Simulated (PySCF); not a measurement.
Isomers of CH12OSi4.

All values: wB97X-D/def2-SVPD (PySCF) at GFN2-xTB geometries, gas phase, one conformer each. Core orbitals are frozen in the response; Δα² is half the sum of the squared differences of the principal polarisabilities.

(1) Rank by mean static polarisability, lowest first.
A. `[SiH3:1][O:2][SiH2:3][CH:4]([SiH3:5])[SiH3:6]` with Si1–O2–Si3–C4 35°, O2–Si3–C4–Si5 -63°
B. `[CH3:1][Si:2]([SiH3:3])([SiH3:4])[SiH2:5][OH:6]` with C1–Si2–Si5–O6 179°, Si2–Si5–O6–H -179°
C. `[CH3:1][O:2][Si@@H:3]([SiH3:4])[SiH2:5][SiH3:6]` with C1–O2–Si3–Si4 55°, O2–Si3–Si5–Si6 24°
D. `[CH3:1][O:2][SiH2:3][SiH2:4][SiH2:5][SiH3:6]` with C1–O2–Si3–Si4 180°, O2–Si3–Si4–Si5 2°, Si3–Si4–Si5–Si6 -41°
E. `[SiH3:1][CH2:2][Si@H:3]([SiH3:4])[O:5][SiH3:6]` with Si1–C2–Si3–Si4 175°, C2–Si3–O5–Si6 -19°
F. `[SiH3:1][CH2:2][SiH2:3][O:4][SiH2:5][SiH3:6]` with Si1–C2–Si3–O4 61°, C2–Si3–O4–Si5 -4°, Si3–O4–Si5–Si6 41°

(2) Rank by HOMO–LUMO gap, lowest first.
A. `[CH3:1][O:2][SiH2:3][SiH:4]([SiH3:5])[SiH3:6]` with C1–O2–Si3–Si4 180°, O2–Si3–Si4–Si5 -63°
B. `[SiH3:1][CH2:2][SiH2:3][O:4][SiH2:5][SiH3:6]` with Si1–C2–Si3–O4 61°, C2–Si3–O4–Si5 -4°, Si3–O4–Si5–Si6 41°
C. `[CH3:1][Si:2]([SiH3:3])([SiH3:4])[SiH2:5][OH:6]` with C1–Si2–Si5–O6 179°, Si2–Si5–O6–H -179°
D. `[CH3:1][O:2][Si@@H:3]([SiH3:4])[SiH2:5][SiH3:6]` with C1–O2–Si3–Si4 55°, O2–Si3–Si5–Si6 24°
E. `[SiH3:1][CH2:2][SiH2:3][SiH2:4][O:5][SiH3:6]` with Si1–C2–Si3–Si4 -70°, C2–Si3–Si4–O5 140°, Si3–Si4–O5–Si6 -25°
F. `[OH:1][SiH2:2][CH2:3][SiH2:4][SiH2:5][SiH3:6]` with H–O1–Si2–C3 51°, O1–Si2–C3–Si4 43°, Si2–C3–Si4–Si5 62°, C3–Si4–Si5–Si6 31°

Answers

(1) A (17.42 Å³), F (17.89 Å³), E (18.31 Å³), D (19.49 Å³), B (19.81 Å³), C (20.06 Å³).

(2) D (9.90 eV), C (10.38 eV), E (10.60 eV), A (10.74 eV), B (10.89 eV), F (11.10 eV).

All values together:

```tsv
SMILES	μ (D)	HOMO (eV)	LUMO (eV)	α (Å³)	Δα (Å³)
O[SiH2]C[SiH2][SiH2][SiH3]	1.62	-9.98	1.12	18.88	3.87
CO[Si@@H]([SiH3])[SiH2][SiH3]	1.15	-9.47	0.43	20.06	8.00
[SiH3]C[SiH2][SiH2]O[SiH3]	0.78	-9.68	0.92	18.02	3.53
CO[SiH2][SiH]([SiH3])[SiH3]	1.26	-9.82	0.92	19.92	4.10
[SiH3]C[Si@H]([SiH3])O[SiH3]	0.70	-9.60	1.34	18.31	5.13
CO[SiH2][SiH2][SiH2][SiH3]	1.25	-9.85	0.91	19.49	5.22
C[Si]([SiH3])([SiH3])[SiH2]O	1.46	-9.62	0.77	19.81	2.87
[SiH3]O[SiH2]C([SiH3])[SiH3]	0.64	-10.17	1.49	17.42	1.78
[SiH3]C[SiH2]O[SiH2][SiH3]	0.76	-9.84	1.05	17.89	2.17
CO[Si]([SiH3])([SiH3])[SiH3]	1.10	-9.27	0.58	19.95	3.24
```

Conformers: `[OH:1][SiH2:2][CH2:3][SiH2:4][SiH2:5][SiH3:6]` with H–O1–Si2–C3 51°, O1–Si2–C3–Si4 43°, Si2–C3–Si4–Si5 62°, C3–Si4–Si5–Si6 31°; `[CH3:1][O:2][Si@@H:3]([SiH3:4])[SiH2:5][SiH3:6]` with C1–O2–Si3–Si4 55°, O2–Si3–Si5–Si6 24°; `[SiH3:1][CH2:2][SiH2:3][SiH2:4][O:5][SiH3:6]` with Si1–C2–Si3–Si4 -70°, C2–Si3–Si4–O5 140°, Si3–Si4–O5–Si6 -25°; `[CH3:1][O:2][SiH2:3][SiH:4]([SiH3:5])[SiH3:6]` with C1–O2–Si3–Si4 180°, O2–Si3–Si4–Si5 -63°; `[SiH3:1][CH2:2][Si@H:3]([SiH3:4])[O:5][SiH3:6]` with Si1–C2–Si3–Si4 175°, C2–Si3–O5–Si6 -19°; `[CH3:1][O:2][SiH2:3][SiH2:4][SiH2:5][SiH3:6]` with C1–O2–Si3–Si4 180°, O2–Si3–Si4–Si5 2°, Si3–Si4–Si5–Si6 -41°; `[CH3:1][Si:2]([SiH3:3])([SiH3:4])[SiH2:5][OH:6]` with C1–Si2–Si5–O6 179°, Si2–Si5–O6–H -179°; `[SiH3:1][O:2][SiH2:3][CH:4]([SiH3:5])[SiH3:6]` with Si1–O2–Si3–C4 35°, O2–Si3–C4–Si5 -63°; `[SiH3:1][CH2:2][SiH2:3][O:4][SiH2:5][SiH3:6]` with Si1–C2–Si3–O4 61°, C2–Si3–O4–Si5 -4°, Si3–O4–Si5–Si6 41°.

Run times: 10 timed runs behind this (TDDFT wB97X-D/def2-SVPD; inputs of 18 atoms) took 52 s to 1.7 min of wall time each (median 69 s), on one thread of various Arm Neoverse and Intel Xeon processors. The hosts were shared, so the times are rough.
